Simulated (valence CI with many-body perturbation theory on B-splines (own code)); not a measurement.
# Forbidden lines of Db⁵⁶⁺

Calculated by valence CI with perturbative core correlation (CI+MBPT): three valence electrons over a frozen Dirac-Fock core [Kr] 4d10, a basis of 8 s, 8 p, 9 d, 9 f, 6 g, 3 h, 2 i functions for each j, with the one-electron correlation potential Σ1 (screened to all orders), the two-electron term Σ2, the three-electron term Σ3, Breit, model QED; selected single and double excitations, second order for the rest, scaled by the run's own slope (own B-spline code, finite nucleus).

The last digits are not significant, and no measured levels were compared; by estimate large intervals hold to a few tenths of a per cent, small ones and those within an open d or f shell to about a per cent. Core correlation moves these levels by up to 9700 cm⁻¹, and in measured spectra 5 to 20 % of such shifts remained as error; rates that hang on mixing are uncertain with them. Only levels of the ground parity were solved; by the run's estimate the other parity begins above the list, which can be wrong where configurations are misplaced. The start configuration was taken from a lighter ion of the sequence.

Lines 51 to 100 of 120 in falling wavelength, among levels below 1004400 cm⁻¹, chosen from the decays that carry over 1 % of a level's rate. Wavelengths and rates use the calculated energies. Weak lines are less certain than strong ones. Lines between different terms over intervals too small for the method are left out, as are lines whose strength nearly cancels. The highest levels of a list are the least certain. Branching is blank where the lifetime is uncertain.

Levels are named by their leading jj configuration (3d3/2^4 stands for four electrons in 3d with j = 3/2), which in mixed levels can hold well under half, so a name can repeat and another be missing. Letters in brackets count levels of one name in rising energy.

```csv
λ vac (nm),Upper,Lower,Type,A (s⁻¹),Branch %
41.34,(4f5/2 4f7/2^2) J=1/2,(4f5/2^2 4f7/2) J=3/2 [b],M1,2.29e+05,82.0
41.17,(4f5/2 4f7/2^2) J=1/2,(4f5/2^2 4f7/2) J=1/2,M1,2.91e+04,10.4
40.88,(4f5/2 4f7/2^2) J=5/2 [a],(4f5/2^2 4f7/2) J=7/2 [b],M1,4.13e+04,14.5
40.67,(4f5/2 4f7/2^2) J=13/2 [b],(4f5/2^2 4f7/2) J=11/2 [b],M1,6.68e+04,41.7
40.63,(4f5/2 4f7/2^2) J=9/2 [b],(4f5/2^2 4f7/2) J=7/2 [b],M1,2.97e+05,70.6
40.56,(4f5/2 4f7/2^2) J=7/2 [a],(4f5/2^2 4f7/2) J=7/2 [a],M1,1.01e+05,23.5
40.43,(4f5/2 4f7/2^2) J=15/2,(4f5/2^2 4f7/2) J=13/2,M1,1.42e+05,
40.15,(4f5/2 4f7/2^2) J=11/2 [a],(4f5/2^2 4f7/2) J=13/2,M1,1.97e+04,7.1
40.00,(4f5/2 4f7/2^2) J=7/2 [a],(4f5/2^2 4f7/2) J=5/2 [a],M1,2.85e+05,66.1
38.84,(4f5/2 4f7/2^2) J=3/2 [a],(4f5/2^2 4f7/2) J=3/2 [a],M1,3.63e+05,80.5
38.43,(4f5/2 4f7/2^2) J=3/2 [a],(4f5/2^2 4f7/2) J=5/2 [a],M1,5.34e+04,11.8
38.00,(4f7/2^3) J=9/2,(4f5/2 4f7/2^2) J=7/2 [a],M1,2.46e+05,40.5
37.98,(4f5/2 4f7/2^2) J=3/2 [b],(4f5/2^2 4f7/2) J=3/2 [b],M1,1.16e+05,22.8
37.92,(4f5/2 4f7/2^2) J=13/2 [a],(4f5/2^2 4f7/2) J=11/2 [a],M1,5.33e+05,91.1
37.84,(4f5/2 4f7/2^2) J=3/2 [b],(4f5/2^2 4f7/2) J=1/2,M1,2.39e+05,46.9
37.81,(4f5/2 4f7/2^2) J=3/2 [b],(4f5/2^2 4f7/2) J=5/2 [b],M1,6.87e+04,13.5
37.78,(4f5/2 4f7/2^2) J=7/2 [b],(4f5/2^2 4f7/2) J=9/2 [b],M1,3.38e+03,1.1
37.73,(4f5/2 4f7/2^2) J=9/2 [a],(4f5/2^2 4f7/2) J=9/2 [a],M1,3.23e+05,66.2
37.65,(4f7/2^3) J=9/2,(4f5/2 4f7/2^2) J=11/2 [a],M1,7.14e+04,11.8
36.76,(4f5/2^2 4f7/2) J=9/2 [a],(4f5/2^3) J=9/2,M1,2.21e+05,99.8
36.34,(4f5/2 4f7/2^2) J=13/2 [b],(4f5/2^2 4f7/2) J=15/2,M1,2.27e+04,14.2
36.21,(4f5/2 4f7/2^2) J=5/2 [b],(4f5/2^2 4f7/2) J=3/2 [b],M1,1.14e+05,18.4
36.18,(4f5/2 4f7/2^2) J=11/2 [a],(4f5/2^2 4f7/2) J=9/2 [a],M1,1.79e+05,64.1
36.12,(4f7/2^3) J=9/2,(4f5/2 4f7/2^2) J=9/2 [a],M1,2.47e+05,40.6
36.05,(4f5/2 4f7/2^2) J=5/2 [b],(4f5/2^2 4f7/2) J=5/2 [b],M1,2.45e+05,39.7
35.87,(4f5/2 4f7/2^2) J=7/2 [a],(4f5/2^2 4f7/2) J=9/2 [a],M1,7.94e+03,1.8
35.83,(4f5/2 4f7/2^2) J=5/2 [a],(4f5/2^2 4f7/2) J=7/2 [a],M1,8.27e+04,29.1
35.75,(4f5/2 4f7/2^2) J=5/2 [a],(4f5/2^2 4f7/2) J=3/2 [a],M1,9.47e+04,33.3
35.63,(4f5/2 4f7/2^2) J=9/2 [b],(4f5/2^2 4f7/2) J=7/2 [a],M1,3.23e+04,7.7
35.52,(4f7/2^3) J=15/2,(4f5/2 4f7/2^2) J=13/2 [a],M1,4.22e+05,71.6
35.39,(4f5/2 4f7/2^2) J=5/2 [a],(4f5/2^2 4f7/2) J=5/2 [a],M1,3.43e+04,12.1
35.25,(4f5/2 4f7/2^2) J=17/2,(4f5/2^2 4f7/2) J=15/2,M1,1.45e+05,98.8
35.00,(4f5/2^2 4f7/2) J=5/2 [b],(4f5/2^3) J=3/2,M1,9.51e+04,40.1
34.98,(4f5/2^2 4f7/2) J=1/2,(4f5/2^3) J=3/2,M1,1.69e+05,99.3
34.86,(4f5/2^2 4f7/2) J=3/2 [b],(4f5/2^3) J=3/2,M1,2.85e+03,3.4
34.80,(4f5/2 4f7/2^2) J=5/2 [c],(4f5/2^2 4f7/2) J=7/2 [c],M1,2.00e+05,
34.50,(4f5/2 4f7/2^2) J=9/2 [c],(4f5/2^2 4f7/2) J=9/2 [b],M1,6.34e+04,
33.72,(4f5/2 4f7/2^2) J=7/2 [b],(4f5/2^2 4f7/2) J=5/2 [b],M1,2.28e+05,71.3
33.60,(4f5/2 4f7/2^2) J=5/2 [b],(4f5/2^2 4f7/2) J=7/2 [b],M1,1.05e+05,17.0
33.50,(4f5/2 4f7/2^2) J=1/2,(4f5/2^2 4f7/2) J=3/2 [a],M1,1.99e+04,7.1
33.07,(4f5/2 4f7/2^2) J=9/2 [a],(4f5/2^2 4f7/2) J=11/2 [a],M1,5.14e+04,10.5
32.91,(4f5/2 4f7/2^2) J=11/2 [b],(4f5/2^2 4f7/2) J=13/2,M1,2.32e+04,
32.86,(4f5/2^2 4f7/2) J=7/2 [a],(4f5/2^3) J=9/2,M1,5.37e+04,90.3
32.38,(4f5/2 4f7/2^2) J=13/2 [b],(4f5/2^2 4f7/2) J=13/2,M1,6.67e+04,41.6
31.88,(4f5/2 4f7/2^2) J=11/2 [a],(4f5/2^2 4f7/2) J=11/2 [a],M1,6.33e+04,22.8
31.67,(4f5/2 4f7/2^2) J=7/2 [c],(4f5/2^2 4f7/2) J=9/2 [b],M1,1.36e+05,65.7
31.56,(4f5/2 4f7/2^2) J=7/2 [b],(4f5/2^2 4f7/2) J=7/2 [b],M1,2.66e+04,8.3
31.39,(4f5/2 4f7/2^2) J=9/2 [c],(4f5/2^2 4f7/2) J=11/2 [b],M1,8.55e+04,
30.99,(4f5/2 4f7/2^2) J=3/2 [b],(4f5/2^2 4f7/2) J=5/2 [a],M1,8.23e+04,16.2
30.20,(4f5/2 4f7/2^2) J=11/2 [b],(4f5/2^2 4f7/2) J=9/2 [a],M1,1.05e+04,
```

Timing: the run behind this needed 75 s (wall time) on one thread of Intel Xeon at 2.3 GHz. The host was shared with other jobs, which can slow a run.
